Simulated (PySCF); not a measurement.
## Electron correlation in Bk⁶²⁺ (berkelium, charge +62)

[Ar] 3d10 4s2 4p5, 2P determinant. All numbers are calculated (PySCF 2.14, scalar relativity by spin-free X2C-1e, in an uncontracted even-tempered set (18 s from 9.8 bohr⁻², ratio 2.5; 14 p from 13 bohr⁻², ratio 2.5; 8 d from 23 bohr⁻², ratio 2.5; 4 f from 63 bohr⁻², ratio 2.7; 4 g from 95 bohr⁻², ratio 2.7)). Frozen: [Ne]; 25 electrons correlated; the 32 highest virtual orbitals of each spin left out.

| level | correlation energy (mhartree) |
| --- | --- |
| CCSD | -1264.1 |
| (T) | -1.65 |
| CCSD(T) | -1265.8 |

Diagnostics: T1 = 0.00032, D1 = 0.0021, largest double amplitude 0.016.

Q: Is a single reference adequate?

A: Yes, within this model without spin-orbit coupling: T1 lies below 0.03 and no double amplitude reaches 0.07.

At this charge the one-electron X2C treatment keeps the bare 1/r₁₂, with no two-electron picture change or Breit term. The effect here is smaller than on the frozen 1s shell; and a scalar Hamiltonian misses the large spin-orbit splitting of the p shells, which matters for ns² → np² pairs.

Run time: the PySCF run behind this needed 9.3 min (wall time) on 2 threads of Arm Neoverse V1. The host was shared with other jobs. Work shared with other runs, such as the integrals, isn't counted.
